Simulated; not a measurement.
Results of a calculation; reference values are marked as such.
All-electron atom: the fluorine ion F6+ in [He] 2s1. Level of theory: non-relativistic Kohn-Sham, BLYP, spin-polarised, spherical densities, point nucleus; open shells are filled with parallel spins first (a radial shooting solver on a logarithmic mesh with Libxc functionals).

Local quantities along the radius. ELF = 1/(1 + alpha^2) is the electron localisation function; alpha = (tau - tau_W)/tau_unif compares the Pauli kinetic energy density with that of the uniform gas (summed over spins).

```
   r/bohr * ELF (the largest magnitude, 1, reaches the edge; | marks zero)
 0.009981 |                                                      *
  0.01099 |                                                      *
  0.01219 |                                                      *
  0.01342 |                                                      *
  0.01477 |                                                      *
  0.01626 |                                                      *
   0.0179 |                                                      *
  0.01986 |                                                      *
  0.02186 |                                                      *
  0.02406 |                                                      *
  0.02649 |                                                      *
  0.02939 |                                                      *
  0.03235 |                                                      *
  0.03561 |                                                      *
   0.0392 |                                                      *
  0.04315 |                                                      *
  0.04788 |                                                      *
   0.0527 |                                                      *
  0.05801 |                                                      *
  0.06386 |                                                      *
  0.07029 |                                                      *
  0.07799 |                                                      *
  0.08585 |                                                      *
   0.0945 |                                                      *
    0.104 |                                                      *
   0.1145 |                                                      *
   0.1271 |                                                      *
   0.1399 |                                                      *
    0.154 |                                                      *
   0.1695 |                                                      *
   0.1865 |                                                      *
    0.207 |                                                     *
   0.2278 |                                                   *
   0.2508 |                                             *
   0.2761 |                              *
   0.3039 |              *
   0.3372 |     *
   0.3712 |   *
   0.4086 |   *
   0.4497 |       *
    0.495 |                   *
   0.5493 |                                        *
   0.6046 |                                                  *
   0.6656 |                                                     *
   0.7326 |                                                      *
   0.8129 |                                                      *
   0.8948 |                                                      *
    0.985 |                                                      *
    1.084 |                                                      *
    1.193 |                                                      *
    1.324 |                                                      *
    1.458 |                                                      *
    1.605 |                                                      *
    1.766 |                                                      *
    1.944 |                                                      *
    2.157 |                                                      *
    2.375 |                                                      *
    2.614 |                                                      *
```

On this mesh the ELF has minima near r = 0.37 bohr, which separate the shells.

Time and hardware: the run behind this took 0.05 s of wall time on one thread of AMD EPYC 7R43. The host was shared with other jobs, which can slow a run.
